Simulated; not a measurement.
Basis-set extrapolation for C6H14O2 (`CCCC(OC)OC`) (PBE0-D4/def2-TZVP geometry, frozen core). Multiplicity 1, RHF reference.

|  | def2-TZVPP | def2-QZVPP |
| --- | --- | --- |
| HF | -385.217576 | -385.235709 |
| MP2 correlation | -1.521768 | -1.625516 |
| CCSD(T) correlation | -1.653117 | not run |

Energies in hartree. Use E(X) = E(∞) + A·exp(−7.88·√X) for Hartree–Fock and E(X) = E(∞) + B·X^(−2.97) for correlation, with X = 3 and 4, and add CCSD(T) minus MP2 of the smaller set to the MP2 limit.

**Question.** What is the CCSD(T) energy at the basis-set limit?

**Answer.** HF limit: -385.235709 + (-0.018133) × 0.13774 = -385.23821. MP2 limit: -1.625516 + (-0.103748) × 0.74074 = -1.70237. Higher-order term: -1.653117 − (-1.521768) = -0.13135. Total: -387.07193 hartree, 126.3 kcal/mol below CCSD(T)/def2-TZVPP.

Wall-clock times of runs on this molecule (22 atoms): PBE0-D4/def2-TZVPP single point, 5.5 s; CCSD(T)/def2-TZVPP single point, 59 s. They ran on one NVIDIA H100 GPU, with 2 threads of AMD EPYC 7R13. The hosts and some GPUs were shared, and the program was a development build.
